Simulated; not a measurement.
The samarium ion Sm+, configuration [Kr] 4d10 4f6 5s1 5p6 6s1 6p1 (not the ground configuration). Calculated with a radial shooting solver on a logarithmic mesh with Libxc functionals: Dirac Kohn-Sham, PBE, spin-unpolarised, spherical densities, point nucleus; open shells fill j = l - 1/2 first.

Unscreened Slater integrals over Kohn-Sham orbitals (hartree). Large and small components are both included. Empty in this configuration: 4f7/2.

integral,value
"F0(6p1/2,6p1/2)",0.20664
"F0(6p1/2,6s1/2)",0.22376
"G1(6p1/2,6s1/2)",0.14568
"F0(6p1/2,4f5/2)",0.26977
"G2(6p1/2,4f5/2)",0.0098934
"F0(6p1/2,5p3/2)",0.25914
"G2(6p1/2,5p3/2)",0.015566
"F0(6p1/2,4f7/2)",0.26957
"G4(6p1/2,4f7/2)",0.0090696
"F0(6s1/2,6s1/2)",0.24831
"F0(6s1/2,4f5/2)",0.32120
"G3(6s1/2,4f5/2)",0.013967
"F0(6s1/2,5p3/2)",0.30550
"G1(6s1/2,5p3/2)",0.026050
"F0(6s1/2,4f7/2)",0.32090
"G3(6s1/2,4f7/2)",0.014283
"F0(4f5/2,4f5/2)",0.98519
"F2(4f5/2,4f5/2)",0.45577
"F4(4f5/2,4f5/2)",0.28350
"F0(4f5/2,5p3/2)",0.64994
"F2(4f5/2,5p3/2)",0.23242
"G2(4f5/2,5p3/2)",0.13012
"G4(4f5/2,5p3/2)",0.098774
"F0(4f5/2,4f7/2)",0.97884
"F2(4f5/2,4f7/2)",0.45248
"F4(4f5/2,4f7/2)",0.28139
"G2(4f5/2,4f7/2)",0.45165
"G4(4f5/2,4f7/2)",0.28090
"G6(4f5/2,4f7/2)",0.20139
"F0(5p3/2,5p3/2)",0.54888
"F2(5p3/2,5p3/2)",0.29632
"F0(5p3/2,4f7/2)",0.64808
"F2(5p3/2,4f7/2)",0.23372
"G2(5p3/2,4f7/2)",0.13254
"G4(5p3/2,4f7/2)",0.10031
"F0(4f7/2,4f7/2)",0.97259
"F2(4f7/2,4f7/2)",0.44929
"F4(4f7/2,4f7/2)",0.27934
"F6(4f7/2,4f7/2)",0.20024

Cost: the calculation behind this took 0.27 s on one thread (processor not recorded).
